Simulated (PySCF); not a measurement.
Ligand exchange on a metal centre used in film growth or etching (Zn OCH3-N(CH3)2). Isolated molecules, 0 K electronic values unless said otherwise. One relaxed conformer stands for each flexible species; it need not be the lowest.

Quantity: redistribution energy (mixed species minus the weighted end members), in eV.

Case: 1 of 2 OCH3 replaced by N(CH3)2: [Zn(OCH3)(N(CH3)2)]. The other species in the difference include [Zn(OCH3)2] (neutral, multiplicity 1). Geometry of [Zn(OCH3)(N(CH3)2)] (neutral, multiplicity 1, Å):

```xyz
15

Zn    -0.3245     0.2853     0.4335
O     -1.6977    -0.7841     0.1412
C     -2.4551    -0.8405    -1.0306
H     -3.2492    -1.6030    -0.9150
H     -1.8661    -1.1306    -1.9275
H     -2.9672     0.1149    -1.2763
N      1.0927     1.2436     1.0055
C      0.9486     2.5993     1.4764
C      2.4348     0.9410     0.5725
H      1.6325     2.8003     2.3291
H      1.1786     3.3685     0.7034
H     -0.0759     2.7926     1.8361
H      2.7857     1.5753    -0.2741
H      3.1639     1.0917     1.3978
H      2.5261    -0.1107     0.2536
```

**Question.** What is the computed redistribution energy (mixed species minus the weighted end members) (PBE-D3(BJ)/def2-TZVP // r2SCAN-D4/def2-SVP (PySCF))?

**Answer.** -0.002 eV.
